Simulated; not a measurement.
Results of a calculation; reference values are marked as such.
Species: the germanium ion Ge+. Configuration: [Ar] 3d10 4s2 4p1. Code: a radial shooting solver on a logarithmic mesh with Libxc functionals. Model: scalar-relativistic Kohn-Sham, r2SCAN, spin-polarised, spherical densities, finite nucleus; open shells are filled with parallel spins first; meta-GGA in the generalised Kohn-Sham scheme; Fermi nuclear charge, rms radius 4.0742 fm.

Local quantities along the radius. ELF = 1/(1 + alpha^2) is the electron localisation function; alpha = (tau - tau_W)/tau_unif compares the Pauli kinetic energy density with that of the uniform gas (summed over spins); r v_xc is r times the local exchange-correlation potential of spin up (hartree bohr, multiplicative part alone); -r V(r) is the screened charge that the Kohn-Sham potential of spin up presents (atomic units). tau is taken from the large components.

r (bohr),ELF,alpha,r v_xc,-r V(r)
0.004072,1.000,0.02057,-0.1613,31.52
0.005345,0.999,0.02270,-0.1959,31.36
0.007016,0.999,0.02610,-0.2384,31.15
0.00921,0.999,0.03156,-0.2895,30.87
0.01209,0.998,0.04069,-0.3492,30.51
0.01599,0.997,0.05760,-0.4187,30.03
0.02099,0.992,0.08975,-0.4920,29.44
0.02756,0.975,0.1588,-0.5703,28.70
0.03617,0.906,0.3223,-0.6501,27.80
0.04748,0.664,0.7121,-0.6314,26.62
0.06232,0.349,1.366,-0.5578,25.17
0.0818,0.312,1.486,-0.6962,23.67
0.1074,0.556,0.8943,-0.8749,21.93
0.1409,0.772,0.5428,-1.009,19.90
0.185,0.772,0.5439,-1.070,17.67
0.2428,0.455,1.095,-0.8749,15.10
0.3187,0.226,1.851,-0.9180,12.65
0.4183,0.517,0.9665,-1.198,10.30
0.5491,0.759,0.5642,-1.361,7.938
0.7207,0.740,0.5921,-1.333,5.891
0.946,0.512,0.9762,-1.078,4.276
1.252,0.221,1.880,-0.8493,3.158
1.643,0.261,1.682,-0.9389,2.659
2.157,0.603,0.8120,-0.9196,2.244
2.831,0.698,0.6573,-0.8654,1.972
3.715,0.432,1.147,-0.4887,1.512
4.877,0.077,3.463,-0.1628,1.166
6.401,0.004,15.05,-0.1387,1.139
8.402,0.000,107.2,-0.04517,1.045

On this mesh the ELF has minima near r = 0.071, 0.32, 1.4 bohr, which separate the shells, and maxima near 0.16 (0.80), 0.63 (0.77), 2.8 (0.70).

Self-consistent cycle (total energy in hartree, residual of the potential): 1: -2095.309107, 5e+00; 2: -2098.008867, 2e+00; 3: -2098.845794, 8e-01; 4: -2098.858990, 4e-01; 5: -2098.893097, 2e-01; 6: -2098.899882, 2e-02; 7: -2098.899978, 3e-03; 8: -2098.899978, 4e-04; 9: -2098.899979, 6e-05; 10: -2098.899979, 3e-05; 11: -2098.899979, 4e-05; 12: -2098.899979, 2e-05; 13: -2098.899979, 5e-07.

Time and hardware: the run behind this took 0.16 s of wall time on one thread (processor not recorded).
